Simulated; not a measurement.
The numbers below are computed, except where a source is named.
Initial-state core-level shifts of neutral flerovium when its valence configuration changes from [Rn] 5f14 6d10 7s2 7p2. Level of theory: Dirac Kohn-Sham, PBE, spin-unpolarised, spherical densities, finite nucleus; open shells fill j = l - 1/2 first; Fermi nuclear charge, rms radius 6.1 fm (estimated from 0.836 A^(1/3) + 0.57 fm) (a radial shooting solver on a logarithmic mesh with Libxc functionals). Shifts are changes of the shell-averaged eigenvalues in eV (positive: less bound); the change of the density at the nucleus, which sets a Mossbauer isomer shift, is in e/bohr^3, on a base of 4.196e+07.

[
 {"valence": "5f14 6d8 7s2 7p4", "3s": "-9.971", "3p": "-9.966", "4f": "-9.910", "6s": "-9.610", "density at nucleus": "+1297"},
 {"valence": "5f13 6d9 7s2 7p4", "3s": "-20.719", "3p": "-20.708", "4f": "-20.335", "6s": "-14.413", "density at nucleus": "+2708"},
 {"valence": "5f14 6d10 7s1 7p3", "3s": "-3.017", "3p": "-3.017", "4f": "-3.024", "6s": "-3.010", "density at nucleus": "-2311"},
 {"valence": "5f14 6d9 7s2 7p3", "3s": "-5.082", "3p": "-5.080", "4f": "-5.056", "6s": "-4.930", "density at nucleus": "+658"},
 {"valence": "5f14 6d10 7s1.5 7p2.5", "3s": "-1.573", "3p": "-1.573", "4f": "-1.576", "6s": "-1.570", "density at nucleus": "-1117"},
 {"valence": "5f13 6d8.5 7s2 7p4.5", "3s": "-23.193", "3p": "-23.181", "4f": "-22.786", "6s": "-16.749", "density at nucleus": "+3035"},
 {"valence": "5f13 6d8.5 7s1 7p5.5", "3s": "-25.713", "3p": "-25.700", "4f": "-25.307", "6s": "-19.219", "density at nucleus": "+52"},
 {"valence": "5f13 6d10 7s1 7p4", "3s": "-18.452", "3p": "-18.445", "4f": "-18.113", "6s": "-12.356", "density at nucleus": "-598"},
 {"valence": "5f13 6d10 7s2 7p3", "3s": "-15.716", "3p": "-15.709", "4f": "-15.372", "6s": "-9.642", "density at nucleus": "+2047"}
]

Run times: 10 timed runs behind this needed 0.28 to 0.29 s of wall time each (median 0.29 s), on one thread (processor not recorded).
